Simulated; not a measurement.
The gradient vanishes at this geometry of [GaH3(SiH3)]−.

```xyz
8

Ga     0.0000     1.2958     0.0745
H      1.3207     1.8311    -0.6585
H      0.0000     1.6998     1.6253
H     -1.3207     1.8311    -0.6585
Si     0.0000    -1.1664    -0.0670
H      0.0000    -1.9078     1.2409
H     -1.1676    -1.7919    -0.7782
H      1.1676    -1.7919    -0.7782
```
Charge -1, spin multiplicity 1.

**Question.** Is this stationary point a minimum or a saddle point for frozen-core MP2/def2-TZVPD, restricted? Give the evidence from the Hessian.

**Answer.** First-order saddle, 124i cm⁻¹. Vibrational wavenumbers (cm⁻¹): 124i, 294, 351, 351, 538, 538, 727, 778, 778, 916, 986, 986, 1800, 1800, 1839, 2140, 2140, 2156. The lowest imaginary mode moves all six hydrogens, twisting the SiH3 and GaH3 groups against each other about the Ga–Si bond. Stepping along it and relaxing lowers the energy by 0.93 kcal/mol: the bonds are kept, in a shape that is tetrahedral (that point against this one: another conformation, H–Ga–Si–H torsions 60° against 0/120°), and the point group is then C3v (minimum).
